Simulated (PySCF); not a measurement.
Electrostatic solvation of a mixed set.

Computed with PySCF at PBE0/pcSseg-1, non-relativistic, each on one gas-phase PBE0-D3(BJ)/def2-SVP geometry that isn't relaxed in the solvent. The solvent is an IEF-PCM continuum (cavity from Bondi-type radii × 1.2). The model holds no explicit solvent molecules, cavitation or dispersion. Spin–orbit coupling is left out although an atom past zinc is present.

Question: Order them by E(solvent) − E(gas) in water (ε = 78.36), most negative first (kJ/mol).
A. `[CH3:1][C:2]#[N+:3][GaH2-:4][CH:5]([CH3:6])[CH3:7]` with N3–Ga4–C5–C6 -63°
B. `[BH2:1][CH:2]1[CH2:3][SiH2:4][CH2:5]1` with H–B1–C2–C3 87° and -92°, B1–C2–C3–Si4 134°, C2–C3–Si4–C5 -10°, C3–Si4–C5–C2 10°, B1–C2–C5–Si4 -100°
C. `[CH2:1]=[CH:2][CH:3]1[CH2:4][P:5]([CH:6]2[CH2:7][CH2:8]2)[CH2:9]1` with C1–C2–C3–C4 -123°, C4–P5–C6–C7 -107°, C2–C3–C4–P5 -143°, C3–C4–P5–C6 -82°, P5–C6–C7–C8 -107°, C4–P5–C9–C3 -16°
D. `[SiH3:1][CH2:2][CH:3]([SiH3:4])[CH2:5][SiH3:6]` with Si1–C2–C3–Si4 -175°, C2–C3–C5–Si6 60°
E. `[F:1][CH:2]([F:3])[C@@H:4]([SiH3:5])[CH2:6][SiH3:7]` with F1–C2–C4–Si5 -56°, C2–C4–C6–Si7 176°

Answer: A (-41.7), C (-15.9), E (-13.9), B (-6.8), D (-4.9).

```csv
SMILES,charge,ΔE (kJ/mol),polarisation term (kJ/mol),HOMO shift (eV),dipole gas (D),dipole solvent (D),atoms
CC#[N+][GaH2-][CH](C)C,0,-41.7,-50.3,-0.37,7.15,8.85,19
C=CC1CP(C2CC2)C1,0,-15.9,-18.0,-0.09,1.20,1.72,22
FC(F)[C@@H]([SiH3])C[SiH3],0,-13.9,-16.5,+0.28,1.90,2.55,17
BC1C[SiH2]C1,0,-6.8,-7.9,+0.13,1.48,1.97,14
[SiH3]CC([SiH3])C[SiH3],0,-4.9,-5.7,+0.24,0.64,0.93,20
```

The polarisation term is half the interaction of the solute with the induced surface charges.

Time and hardware: 10 timed runs behind this (PBE0/pcSseg-1 NMR shielding; inputs of 14 to 22 atoms) took 8.9 to 47 s of wall time each (median 27 s), on one thread of Arm Neoverse V1 or Arm Neoverse V2. The hosts were shared with other jobs, which can slow a run.
